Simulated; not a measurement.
Reaction (ligand exchange at the Si–N bond): `C[SiH2]N(C)C` + ethanol → `CCO[SiH2]C` + dimethylamine

Calculated with an electronic-structure code (gas phase, PBE0-D4/def2-TZVP geometries, no zero-point term in ΔE). CBS: MP2 limit from def2 TZ/QZ plus the TZ coupled-cluster correction, frozen cores. DFT in def2-TZVPP. One conformer a species, not always the lowest.

CCSD(T)/CBS gives -46.7 kJ/mol.

(1) Another level gave -62.0 kJ/mol. Which?
A. B2PLYP/def2-TZVPP
B. ωB97M-V/def2-TZVPP
C. HF/def2-TZVPP
D. PBE-D4/def2-TZVPP

Largest T1 diagnostic among the species: 0.010.

Results:

(1) C. HF/def2-TZVPP -62.0, PBE-D4 -41.5, B2PLYP -50.9, ωB97M-V -46.7 kJ/mol.

In def2-TZVPP, CCSD(T) changes the Hartree–Fock value by +15.5 kJ/mol (the triples alone add +2.1 kJ/mol) and MP2 changes it by +17.1 kJ/mol. The D4 term adds +5.1 kJ/mol with B3LYP and +2.8 kJ/mol with PBE0; it sums over pairs of atoms, weighted by their polarisabilities, and B3LYP, whose exchange is more repulsive, gets the larger term.

B3LYP here is the variant with VWN-RPA as its local correlation; programs differ in this.

CCSD(T)/CBS has its own doubt, a few kJ/mol and more with outer-core shells, so smaller differences from it don't rank the levels.

Wall-clock times of runs on species here: PBE0-D4/def2-TZVP vibrational analysis (3 runs), 63 to 93 s each. They ran on 2 threads of AMD EPYC 7R13 (where recorded), plus one NVIDIA H100 GPU for one of the runs. Some shared hosts and GPUs; development build.
